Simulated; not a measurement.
Question: These are the eigenvalues of the occupied orbitals of an atom or ion with whole-number occupations (eV). Method: Dirac Kohn-Sham, LDA (Slater exchange, Perdew-Wang correlation), spin-unpolarised, spherical densities, point nucleus; computed with a radial shooting solver on a logarithmic mesh with Libxc functionals.

orbital  eigenvalue
1s1/2     -131943.2
2s1/2     -25172.72
2p1/2     -24310.06
2p3/2     -19312.75
3s1/2     -6481.202
3p1/2     -6090.132
3p3/2     -4922.632
3d3/2     -4318.288
3d5/2     -4089.057
4s1/2     -1721.595
4p1/2     -1543.067
4p3/2     -1230.317
4d3/2     -950.8162
4d5/2     -894.4858
4f5/2     -525.9666
4f7/2     -510.6358
5s1/2     -413.3961
5p1/2     -341.2525
5p3/2     -261.9803
5d3/2     -157.1257
5d5/2     -145.3217
6s1/2      -82.3600
6p1/2      -60.8004
6p3/2      -47.6840
5f5/2      -32.6747
5f7/2      -31.0917

Which element is it, and in what charge state? The configuration may be excited. Open shells, if any, are shared by 2j + 1.

Answer: Z = 97, berkelium, charge +3: Bk3+ in [Rn] 5f8. The list shows which subshells hold electrons but not how many an open one holds; the 1s level, -4848.8 hartree, gives Z - s = 98.5 by -(Z - s)^2/2, which with screening and relativity narrows Z to a few neighbours, and the depths of the outer levels then fix element, charge and occupations together.

The run behind this needed 0.33 s (wall time) on one thread (processor not recorded).
